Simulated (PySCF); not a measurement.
A made-up structure of CHBSSe, singlet:

| atom | x (Å) | y (Å) | z (Å) |
| --- | --- | --- | --- |
| Se1 | -2.0660 | -1.1523 | 1.1958 |
| C2 | -0.6257 | -0.2810 | 0.2105 |
| B3 | 0.9008 | 0.3079 | -0.0876 |
| S4 | -0.3653 | 0.5997 | -1.5808 |
| H5 | 2.1563 | 0.5256 | 0.2621 |

It is relaxed with PBE-D4/def2-SVP and then PBE0-D4/def2-TZVP (PySCF 2.14 with density fitting (its default auxiliary sets; JK sets also for MP2 and CCSD(T))). Atoms count as bonded within 1.22 times the sum of their covalent radii (H–H: 0.88 Å). The end point is not checked to be a true minimum.

(1) Does its bonding change? (Judge from chemistry; the calculation decides.)

## Answers

(1) The calculation gives: No: no bond forms or breaks.

Where it ends: The first stage lowers the energy by 1.39 eV in 12 steps. It ends as CHBSSe ([Se][C]1[BH][S]1):
```
5
angstrom
Se -1.7982 -1.0550 1.1268
C -0.5491 -0.2624 0.2081
B 0.7975 0.2834 -0.0981
S -0.3726 0.5171 -1.4018
H 1.9231 0.4977 0.1825
```

Labels in which every atom is bracketed show which atoms are joined, not bond orders.

For scale, one of the runs: PBE0-D4/def2-TZVP relaxation, 153 basis functions, launched by `OMP_NUM_THREADS=2 python run.py`. Hardware: 2 CPU threads of an Arm Neoverse V1, shared host. Wall time 85 s; peak host memory 1.4 GiB.
